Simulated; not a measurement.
A set of 12 reactions (ligand exchange), with CCSD(T)/CBS values in kJ/mol:

```json
{"reaction": "`FC(F)(F)[O][GeH2][O]C(F)(F)F` + HCl → `FC(F)(F)[O][GeH2][Cl]` + `OC(F)(F)F`", "ΔE": "-35.8"}
{"reaction": "`CCO[SiH2]C` + CH₃OH → `CCO[SiH2]OC` + CH₄", "ΔE": "-114.0"}
{"reaction": "`O[SiH2][S][GeH3]` + `OC(F)F` → `FC(F)[O][GeH3]` + `O[SiH2]S`", "ΔE": "20.5"}
{"reaction": "`[SiH3][CH2][SnH3]` + `C=CN[SiH2]Cl` → `C=CN([SiH3])[SiH2]Cl` + `[CH3][SnH3]`", "ΔE": "-33.5"}
{"reaction": "`O[SiH2][S][GeH3]` + `CO[SiH2]N` → `CO[SiH2]N[SiH2]O` + `[SH][GeH3]`", "ΔE": "0.0"}
{"reaction": "`[NH2][Nb](=[O])([F])[Cl]` + H–F → `[O]=[Nb]([F])([F])[Cl]` + NH₃", "ΔE": "-55.2"}
{"reaction": "`[O]=[Mo]([OH])([OH])([F])[Cl]` + HCl → `[O]=[Mo]([OH])([OH])([Cl])[Cl]` + H–F", "ΔE": "-11.8"}
{"reaction": "`[GaH2][BH][SiH2]I` + CH₃SH → `CS[SiH2]I` + `[BH2][GaH2]`", "ΔE": "-46.1"}
{"reaction": "`[CH3][Ga]([F])[TeH]` + PH₃ → `P[TeH]` + `[CH3][GaH][F]`", "ΔE": "88.3"}
{"reaction": "`SC1N=[C]1[GaH2]` + `N#CO` → `N#C[O][GaH2]` + `SC1C=N1`", "ΔE": "-108.7"}
{"reaction": "`[SiH3][CH]1[CH2][GeH2]1` + `C[O][Zn][OH]` → `C[O][Zn][O][SiH3]` + `[CH2]1[CH2][GeH2]1`", "ΔE": "-92.5"}
{"reaction": "`C[O][Mo](=[O])(=[O])[OH]` + HCl → `[O]=[Mo](=[O])([OH])[Cl]` + CH₃OH", "ΔE": "-22.9"}
```

Computed with an electronic-structure code on PBE0-D4/def2-TZVP structures; ΔE is electronic, products minus reactants. CCSD(T)/CBS adds triple-zeta CCSD(T) − MP2 to the extrapolated MP2 energy (def2 sets, frozen cores). This one scheme is used for every species. DFT in def2-TZVPP. B3LYP here is the variant with VWN-RPA as its local correlation; programs differ in this. def2 core potentials past Kr. For Ga, Ge, I, Mo, Nb, Sn, Te outer-core shells are correlated without core-valence functions, which leaves a few kJ/mol of doubt a bond. Scalar relativity is left out up to krypton. Each species was taken in one conformer, which may not be the lowest. Close contacts that the SMILES don't draw, and that count in the energies: I···B 2.59 Å in `[GaH2][BH][SiH2]I`; Ga···S 2.84 Å in `SC1N=[C]1[GaH2]`.

Q: Give the mean, mean absolute and largest difference (level minus CCSD(T)/CBS, kJ/mol) for: B3LYP-D4, ωB97X-V, ωB97M-V, B2PLYP, PBE0, B3LYP, MP2/def2-TZVPP, SCS-MP2/def2-TZVPP, CCSD/def2-TZVPP, CCSD(T)/def2-TZVPP, MP2/def2-QZVPP, SCS-MP2/def2-QZVPP, HF/CBS(def2), CCSD/CBS(def2). (An estimate is asked.)

A: Computed: 
```json
{"level": "B3LYP-D4", "mean": "-1.9", "mean absolute": "5.5", "largest": "14.6"}
{"level": "ωB97X-V", "mean": "-1.4", "mean absolute": "6.6", "largest": "22.5"}
{"level": "ωB97M-V", "mean": "-0.9", "mean absolute": "4.5", "largest": "17.5"}
{"level": "B2PLYP", "mean": "-3.3", "mean absolute": "5.7", "largest": "-13.9"}
{"level": "PBE0", "mean": "2.1", "mean absolute": "7.0", "largest": "12.1"}
{"level": "B3LYP", "mean": "-2.9", "mean absolute": "9.1", "largest": "22.4"}
{"level": "MP2/def2-TZVPP", "mean": "-2.2", "mean absolute": "3.5", "largest": "-13.4"}
{"level": "SCS-MP2/def2-TZVPP", "mean": "-4.1", "mean absolute": "4.9", "largest": "-9.8"}
{"level": "CCSD/def2-TZVPP", "mean": "-1.0", "mean absolute": "5.2", "largest": "13.1"}
{"level": "CCSD(T)/def2-TZVPP", "mean": "0.3", "mean absolute": "3.3", "largest": "7.2"}
{"level": "MP2/def2-QZVPP", "mean": "-2.7", "mean absolute": "4.1", "largest": "-17.3"}
{"level": "SCS-MP2/def2-QZVPP", "mean": "-4.6", "mean absolute": "4.7", "largest": "-9.7"}
{"level": "HF/CBS(def2)", "mean": "-11.7", "mean absolute": "18.1", "largest": "-45.9"}
{"level": "CCSD/CBS(def2)", "mean": "-1.4", "mean absolute": "2.7", "largest": "-7.6"}
```

The largest T1 diagnostic in the set is 0.024, for `[O]=[Mo]([OH])([OH])([F])[Cl]` (customary mark 0.02).

CCSD(T)/CBS is a level of theory with its own doubt, and the functionals carry their triple-zeta basis error, so these figures describe this set and don't rank the functionals.

Wall-clock times of runs on species here (2 to 16 atoms): PBE0-D4/def2-TZVPP single point (43 runs), 0.15 to 8 s each on 2 to 4 threads, plus one NVIDIA H100 GPU for 6 of the runs; wB97X-V/def2-TZVPP single point (43 runs), 0.4 to 16 s each on 2 to 4 threads, plus one NVIDIA H100 GPU for 6 of the runs; wB97M-V/def2-TZVPP single point (43 runs), 0.55 to 23 s each on 2 to 4 threads, plus one NVIDIA H100 GPU for 6 of the runs; CCSD(T)/def2-QZVPP single point (9 runs), 0.75 to 87 s each on 2 to 4 threads, plus one NVIDIA H100 GPU for 2 of the runs; PBE0-D4/def2-TZVP relaxation (43 runs), 0.65 to 78 s each on 2 to 4 threads, plus one NVIDIA H100 GPU for 8 of the runs; PBE0-D4/def2-TZVP vibrational analysis (38 runs), 1.2 s to 3.4 min each on 2 to 4 threads, plus one NVIDIA H100 GPU for 3 of the runs. They ran on various AMD EPYC, Arm Neoverse and Intel Xeon processors (where recorded). Some hosts and some GPUs were shared, so the times are rough. The program was a development build.
